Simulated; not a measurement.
**Ligand exchange: Zr(CH3)2F2 + In(CH3)F2 → Zr(CH3)F3 + In(CH3)2F**

Species: Zr(CH3)2F2, singlet; In(CH3)F2, singlet; Zr(CH3)F3, singlet; In(CH3)2F, singlet. The partners trade CH3 for F: Zr–CH3 and In–F bonds give way to Zr–F and In–CH3.

Shapes, held fixed at every level: PBE0-D4/def2-TZVP. Programs: an electronic-structure code. Electronic energies: no zero-point or thermal term.

| level | kind | ΔE (kJ/mol) | less CCSD(T)/def2-TZVPP | core time (sum over the molecules) |
| --- | --- | --- | --- | --- |
| HF/def2-SVP | Hartree–Fock | -155.9 | +0.7 | – |
| r2SCAN0-D4/def2-TZVPP | global hybrid | -154.1 | +2.5 | 64 s |
| wB97M-V/def2-TZVPP | range-separated hybrid | -154.7 | +1.9 | 2.6 min |
| B2PLYP/def2-TZVPP | double hybrid | -155.6 | +1.0 | 71 s |
| CCSD(T)/def2-SVP | coupled cluster or CI | -162.3 | -5.7 | 2.1 min |
| CCSD/def2-SVP | coupled cluster or CI | -160.6 | -4.0 | – |
| CCSD(T)/def2-TZVPP | coupled cluster or CI | -156.6 | 0.0 | 48 min |

The highest level, CCSD(T)/def2-TZVPP, gives ΔE = -156.6 kJ/mol; the levels span -162.3 to -154.1. The column of differences is taken from that level and isn't an error. No measured value is set beside it here. For atoms past krypton def2 sets carry core potentials with scalar relativity. Outer-core shells of In, Zr are correlated, in sets that cover them unevenly. Core time is wall time times threads, on shared x86 and Arm servers, and rough.

Run times: 23 timed runs behind this (inputs of 7 to 11 atoms) took 2.6 s to 5.3 min of wall time each (median 8.5 s), on 4 threads of Arm Neoverse V1 or Arm Neoverse V2. For example: r2SCAN0-D4/def2-TZVPP single point (4 runs), 2.7 to 5 s each; CCSD(T)/def2-TZVPP single point (4 runs), 54 s to 5.3 min each. The times give a sense of scale, and aren't a controlled comparison. The hosts were shared, and the program was a development build.
